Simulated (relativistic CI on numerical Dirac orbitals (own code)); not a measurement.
## Slater and spin-orbit integrals, Np³⁷⁺

These numbers are calculated, not measured: Dirac-Coulomb-Breit CI, separate exchange-only KLI orbitals for each configuration, a model potential for QED, unscaled Slater integrals (own radial code, finite nucleus).

Slater integrals F^k, G^k are unscaled and averaged over j, outside the closed core [Ar] 3d10; ζ comes from projecting the Hamiltonian with its Breit term on Σ l·s of the shell.

- 4s²4p⁶4d¹⁰4f¹⁰: F^2(4f,4f) = 329810, F^4(4f,4f) = 215010, F^6(4f,4f) = 157240, ζ(4f) = 30369 cm⁻¹; <r>(4f) = 0.3181, <r^2>(4f) = 0.1159 (bohr units).
- 4s²4p⁶4d⁹4f¹¹: ζ(4d) = 158830, F^2(4f,4f) = 329340, F^4(4f,4f) = 214690, F^6(4f,4f) = 157000, F^2(4d,4f) = 299460, F^4(4d,4f) = 194600, G^1(4d,4f) = 314620, G^3(4d,4f) = 214180, G^5(4d,4f) = 156500, ζ(4f) = 30163 cm⁻¹; <r>(4d) = 0.3347, <r^2>(4d) = 0.1283, <r>(4f) = 0.3185, <r^2>(4f) = 0.1162 (bohr units).
- 4s²4p⁶4d¹⁰4f⁹5s: F^2(4f,4f) = 332320, F^4(4f,4f) = 216760, F^6(4f,4f) = 158550, ζ(4f) = 30887, G^3(4f,5s) = 45717 cm⁻¹; <r>(4f) = 0.3161, <r^2>(4f) = 0.1144, <r>(5s) = 0.5679, <r^2>(5s) = 0.3598 (bohr units).

Averages of the first 10 configurations, taken without configuration mixing, which lowers the lowest level and can move excited configurations by several eV; other configurations of the list can lie among them:

```tsv
Configuration	Parity	States	Average energy above the lowest level (eV)
4s²4p⁶4d¹⁰4f¹⁰	even	1001	35.8
4s²4p⁶4d⁹4f¹¹	odd	3640	407.2
4s²4p⁶4d¹⁰4f⁹5s	odd	4004	287.9
4s²4p⁶4d⁸4f¹²	even	4095	781.6
4s²4p⁶4d¹⁰4f⁸5s²	even	3003	553.9
4s²4p⁵4d¹⁰4f¹¹	even	2184	794.0
4s4p⁶4d¹⁰4f¹¹	odd	728	1138.1
4s²4p⁴4d¹⁰4f¹²	even	1365	1553.0
4s²4p⁶4d¹⁰4f⁹6s	odd	4004	814.5
4p⁶4d¹⁰4f¹²	even	91	2243.9
```

Timing: the run behind this took 1.3 s of wall time on one thread (processor not recorded).
